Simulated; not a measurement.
The numbers below are computed, except where a source is named.
Correlation energies from several functionals, in hartree. Species: Sr [Kr] 5s2; Am+ [Rn] 5f7 7s1; F2+ [He] 2s2 2p3. Level of theory: non-relativistic Kohn-Sham, r2SCAN, spin-polarised, spherical densities, point nucleus; meta-GGA in the generalised Kohn-Sham scheme (a radial shooting solver on a logarithmic mesh with Libxc functionals). Every spin shell is full or empty, so the densities are truly spherical. Functionals are evaluated on that one density, not self-consistently.

functional       Sr      Am+       F2+
PW92        -3.4405  -9.9789  -0.48664
PZ          -3.4389  -9.9823  -0.47847
Wigner      -1.9968  -4.9836  -0.27778
Chachiyo    -3.3918  -9.8681  -0.47062
PBE         -1.8498  -5.9513  -0.19464
PW91        -2.0066  -6.3744  -0.21830
OP (B88)    -1.7657  -5.0431  -0.22075
TPSS        -1.8542  -5.9470  -0.20003
revTPSS     -1.8837  -5.9920  -0.20733

Run times: 3 timed runs behind this needed 0.14 to 0.44 s of wall time each, on one thread (processor not recorded).
